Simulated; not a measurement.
Species: the plutonium ion Pu92+. Configuration: [He] (the NIST ground configuration).

Method: non-relativistic Kohn-Sham, PBE, spin-polarised, spherical densities, point nucleus; relativity is left out, which matters for an element this heavy; computed with a radial shooting solver on a logarithmic mesh with Libxc functionals.

Energy parts (eV):
| part | energy |
|---|---|
| total | -238812.30 |
| kinetic | 238810.99 |
| electron-nucleus | -479247.39 |
| Hartree | 3184.56 |
| exchange-correlation | -1560.47 |

Orbitals (lengths in bohr, moments of r in powers of bohr; r(max) is where P^2 peaks):
orbital,occ.,eigenvalue (eV),<r^2>,r(max)
1s,2,-118028.1,0.0003427,0.01067

The highest occupied level is 1s at -118028 eV. For comparison, the ionisation energy in NIST's Atomic Spectra Database is 136305 eV (theoretical). In exact Kohn-Sham theory the highest level is minus the ionisation energy; the functional's error, spin-orbit coupling or QED terms that a run lacks, the filling of open shells and the uncertainty of a tabulated value can all part the two. Virial ratio -V/T = 2.00001. Summed over all electrons, <r^2> = 0.0006854 bohr^2, which gives a Langevin (diamagnetic) susceptibility term of -0.000543 x 10^-6 cm^3/mol. The electron density at the nucleus is 5.252e+05 e/bohr^3. The density falls to 0.001 e/bohr^3 at r = 0.11 bohr.

The calculation behind this needed 0.04 s of wall time on one thread (processor not recorded).
